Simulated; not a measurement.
Trend from Fe to Hs: ionisation energy by Delta-SCF between NIST ground configurations, and size. All-electron calculation, scalar-relativistic Kohn-Sham, r2SCAN, spin-polarised, spherical densities, finite nucleus; open shells are filled with parallel spins first (spin-orbit coupling, left out, can overturn this in heavy ions); meta-GGA in the generalised Kohn-Sham scheme; Fermi nuclear charge, rms radius of each element as measured or else 0.836 A^(1/3) + 0.57 fm. Program: a radial shooting solver on a logarithmic mesh with Libxc functionals.

species      configuration  configuration of the ion  IE (eV)  NIST (eV)       kind  -e(HOMO) (eV)  outermost  <r> outermost (bohr)
Fe            [Ar] 3d6 4s2              [Ar] 3d6 4s1    7.652      7.902       exp.     4.501 (3d)         4s                  3.16
Ru            [Kr] 4d7 5s1                  [Kr] 4d7    7.703      7.361       exp.     3.457 (4d)         5s                  3.25
Os       [Xe] 4f14 5d6 6s2         [Xe] 4f14 5d6 6s1    8.161      8.438       exp.     4.444 (5d)         6s                  3.16
Hs       [Rn] 5f14 6d6 7s2         [Rn] 5f14 6d5 7s2    7.530        7.6  semi-emp.     3.533 (6d)         7s                  2.92

Reference values: NIST Atomic Spectra Database (exp. = measured, semi-emp. = semi-empirical, theory = theoretical value adopted there). Open shells are spherical and high-spin; term and fine-structure splittings are not resolved. Spin-orbit splitting is averaged out at the scalar-relativistic level.

Timing: 8 timed runs behind this needed 0.21 to 0.44 s of wall time each (median 0.31 s), on one thread (processor not recorded).
